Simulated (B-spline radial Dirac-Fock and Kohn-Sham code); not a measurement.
# Bh⁺: K-LL lines in intermediate coupling

System: Bh⁺, configuration [Rn] 5f14 6d4 7s2 (predicted ground configuration).

Input file task.json (cfg lists n, l and occupation; rrms is the nuclear radius in fm):

```json
{"items": [{
  "Z": 107,
  "q": 1,
  "cfg": [[1, 0, 2], [2, 0, 2], [2, 1, 6], [3, 0, 2], [3, 1, 6], [3, 2, 10], [4, 0, 2], [4, 1, 6], [4, 2, 10], [4, 3, 14], [5, 0, 2], [5, 1, 6], [5, 2, 10], [5, 3, 14], [6, 0, 2], [6, 1, 6], [6, 2, 4], [7, 0, 2]],
  "A": 270,
  "rrms": 5.9733,
  "do": ["binding", "quiet", "double"]
}]}
```

Run with: `python xray_run.py task.json out`

Method: multi-electron Dirac-Fock with separately optimised hole states, Breit and Lamb-shift corrections added in first order. Computed with an atomic code on a B-spline grid. The two-hole levels come from diagonalising the Coulomb interaction among the jj configurations; intensities are independent-particle Coulomb rates. Kinetic energies are from the vacuum level. Electron correlation is not included. Open outer shells are spectators and are not coupled to the holes. The rates lack the Breit term, which in heavy atoms raises K-L1L1 and K-L1L2. Labels follow the leading weight; the literature often keeps the label of the LS limit.

```tsv
kinetic energy (eV)	J	leading jj holes (weight)	leading LS term (weight)	intensity (%)
100825.9	0	L1L1 (1.00)	¹S0 (1.00)	19.9
101866.5	1	L1L2 (1.00)	³P1 (0.66)	31.1
101932.1	0	L1L2 (1.00)	³P0 (1.00)	6.8
102760.5	0	L2L2 (1.00)	³P0 (0.66)	2.1
110160.0	1	L1L3 (1.00)	¹P1 (0.66)	8.2
110296.1	2	L1L3 (1.00)	³P2 (1.00)	3.1
111196.6	2	L2L3 (1.00)	¹D2 (0.67)	23.0
111233.0	1	L2L3 (1.00)	³P1 (1.00)	0.3
119476.5	0	L3L3 (1.00)	¹S0 (0.66)	0.4
119555.3	2	L3L3 (1.00)	³P2 (0.67)	5.2
```

The strongest line, by its leading LS label ³P1, lies at 101866.5 eV. The mean weight of the leading component is 1.00 in jj and 0.80 in LS coupling, so jj labels describe these levels better.
